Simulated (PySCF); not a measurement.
Where the electron goes

Compound: C2H10O2Si2.
Z-matrix (Å and degrees, GFN2-xTB geometry), rows numbered from 1:
```
C 
Si  1  1.8988
O   2  1.6390  1  114.69
C   3  1.3736  2  127.34  1    61.85
O   4  1.3763  3  113.00  2   -67.80
Si  5  1.6303  4  126.68  3   -62.82
H   1  1.0863  2  111.37  3   179.94
H   1  1.0878  2  111.42  3   -59.75
H   1  1.0873  2  111.42  3    59.96
H   2  1.4574  1  113.67  3  -110.64
H   2  1.4704  1  108.53  3   121.96
H   4  1.1008  3  107.16  2   170.52
H   4  1.1005  3  110.46  2    52.11
H   6  1.4546  5   97.99  4   177.26
H   6  1.4661  5  109.86  4   -63.56
H   6  1.4630  5  113.04  4    57.57
```

Computed, not measured: TDDFT CAM-B3LYP/def2-SVPD, vertical, gas phase, core orbitals frozen in the response in PySCF.

Frontier orbitals with the atoms that hold most of them (Löwdin shares over 4%, at most four atoms; ? is withheld):

```csv
orbital,ε (eV),atoms
LUMO+2,1.46,"Si2 21%, C1 14%, H11 9%, Si6 8%"
LUMO+1,1.26,"Si6 45%, H16 12%, H15 10%, H14 8%"
LUMO,1.04,?
HOMO,?,"O3 27%, O5 22%, C4 15%, H13 8%"
HOMO-1,-9.85,?
HOMO-2,-10.11,"O5 31%, Si6 15%, O3 10%, H15 9%"
HOMO-3,-10.82,"Si2 17%, O5 16%, H10 14%, Si6 12%"
```

Q: Give the leading atoms of the LUMO.

A: Si6 (bonded to O and 3 H) 26%; Si2 (bonded to C, O and 2 H) 11%; C4 (bonded to 2 O and 2 H) 9%; O5 (bonded to C and Si) 8%. By element: silicon 37%, carbon 9% or more, oxygen 8% or more.

Q: Which atoms hold the HOMO-1, and with what shares?

A: O3 (bonded to C and Si) 30%; C1 (bonded to Si and 3 H) 22%; Si2 (bonded to C, O and 2 H) 15%; O5 (bonded to C and Si) 12%. By element: oxygen 41%, carbon 22% or more, silicon 15% or more.

Q: What is the HOMO energy, and the HOMO–LUMO gap?

A: ε(HOMO) = -9.76 eV; the gap is 10.80 eV (0.3970 hartree).

Q: How does S1 compare with the orbital gap of 10.80 eV?

A: S1 is at 7.52 eV (f = 0.011), 3.28 eV below the gap, made of HOMO→LUMO (59%), HOMO-2→LUMO (23%). 

Next come S2 at 7.70 eV (f 0.0023), HOMO-2→LUMO (32%), HOMO-1→LUMO (22%), HOMO→LUMO (19%); S3 at 7.77 eV (f 0.0062), HOMO-1→LUMO (29%), HOMO-1→LUMO+2 (28%), HOMO-1→LUMO+4 (10%); S4 at 8.10 eV (f 0.015), HOMO-1→LUMO+2 (25%), HOMO→LUMO+2 (20%), HOMO-3→LUMO (13%); S5 at 8.30 eV (f 0.054), HOMO-1→LUMO (23%), HOMO-1→LUMO+2 (22%), HOMO-1→LUMO+1 (20%).

One conformer stands for the species.

The TDDFT CAM-B3LYP/def2-SVPD run behind this (16 atoms in its input) took 75 s of wall time on one thread of Arm Neoverse N1, with a peak memory of 0.98 GiB. The host was shared, so the time is rough.
